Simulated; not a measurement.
Problem. Charge is removed step by step from the 6d level of neutral copernicium, starting from [Rn] 5f14 6d10 7s2. Method: scalar-relativistic Kohn-Sham, PBE, spin-unpolarised, spherical densities, point nucleus; computed with a radial shooting solver on a logarithmic mesh with Libxc functionals. At the starting occupation the eigenvalue is -8.016 eV. Estimate the energy to remove one whole electron from this level, the eigenvalue at the end, and how far E(n) bends from a straight line.

Solution. Delta-SCF 13.111 eV; final eigenvalue -18.423 eV; the deviation from the straight line is -1.301 eV at 0.5 electron removed, the largest on the grid computed. Slater's transition state (half an electron removed) gives 13.060 eV. Integrating minus the eigenvalue over the occupation (Janak's theorem) gives 13.113 eV. In this scalar-relativistic scheme the density is built from large components alone, so the theorem holds only approximately. The mean slope of the eigenvalue, de/dn, is 10.4 eV per electron.

Run times: 9 timed runs behind this took 0.27 to 0.29 s of wall time each (median 0.27 s), on one thread (processor not recorded).
